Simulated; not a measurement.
`[NH2][Sc]([NH2])[OH]` + CH₃OH → `C[O][Sc]([NH2])[OH]` + NH₃  (ligand exchange at the Sc–N bond)

Isolated molecules relaxed with PBE0-D4/def2-TZVP; ΔE leaves out vibrations. CCSD(T)/CBS is the MP2 limit (def2-TZVPP, def2-QZVPP) plus CCSD(T) − MP2 in def2-TZVPP, frozen cores. This one scheme is used for every species. Functionals use def2-TZVPP. For Sc outer-core shells are correlated without core-valence functions, which leaves a few kJ/mol of doubt a bond. Scalar relativity is left out up to krypton. Each species was taken in one conformer, which may not be the lowest.

`[NH2][Sc]([NH2])[OH]`:

```xyz
9

N    -1.076    0.894   -1.218
Sc   -0.095    0.028    0.285
N     1.536   -1.032   -0.148
O    -0.688    0.206    2.054
H    -0.825    0.848   -2.198
H    -1.914    1.459   -1.154
H     2.133   -1.525    0.503
H     1.923   -1.176   -1.073
H    -0.994    0.299    2.950
```

CH₃OH:

```xyz
6

C     0.250    0.042    0.251
O    -0.571    0.404   -0.836
H     0.877    0.904    0.478
H     0.907   -0.804    0.015
H    -0.330   -0.204    1.149
H    -1.132   -0.342   -1.056
```

`C[O][Sc]([NH2])[OH]`:

Cartesian coordinates in Å:
```
C 0.308 -2.231 0.634
O 0.136 -0.901 0.289
Sc -0.035 0.941 0.020
N -0.657 1.515 -1.781
O 0.321 2.292 1.274
H 1.073 -2.705 0.006
H 0.621 -2.338 1.680
H -0.624 -2.795 0.504
H -0.888 0.911 -2.559
H -0.800 2.470 -2.085
H 0.544 2.841 2.019
```

NH₃:

Cartesian coordinates in Å:
```
N -0.072 0.223 0.157
H 0.252 0.498 -0.762
H 0.672 -0.314 0.585
H -0.853 -0.407 0.020
```

```
             level  ΔE (kJ/mol)
           BLYP-D4        -85.0
SCS-MP2/def2-QZVPP        -84.4
```

Task: What does CCSD(T)/CBS give? (Estimate.)

Result: The calculation gave: -83.8 kJ/mol. The listed levels differ from it by -1.2, -0.6 kJ/mol.

Largest T1 diagnostic among the species: 0.016.

Leaving LDA and LC-ωPBE aside and taking each functional with its dispersion term where it has one, the values, not all of them listed here, spread over 5.8 kJ/mol, from B97M-V to revPBE-D4. LDA lies −3.6 kJ/mol from PBE without D4. At CCSD(T), def2-SVP lies −21.3 kJ/mol from the extrapolated value and def2-TZVPP +0.5 kJ/mol.

CCSD(T)/CBS has its own doubt, a few kJ/mol and more with outer-core shells, so smaller differences from it don't rank the levels.

Wall times of runs on species here (4 to 11 atoms): CCSD(T)/def2-SVP single point (4 runs), 0.51 to 3.3 s each on 2 to 4 threads, plus one NVIDIA H100 GPU for one of the runs; PBE-D4/def2-TZVPP single point (4 runs), 1.1 to 2.6 s each on 2 to 4 threads, plus one NVIDIA H100 GPU for one of the runs; CCSD(T)/def2-TZVPP single point (4 runs), 1.6 to 86 s each on 2 to 4 threads, plus one NVIDIA H100 GPU for one of the runs; CCSD(T)/def2-QZVPP single point (2 runs), 10 to 87 s each on 2 threads. They ran on AMD EPYC 7R13 or Arm Neoverse V2 (where recorded). Some hosts and some GPUs were shared, so the times are rough. The program was a development build.
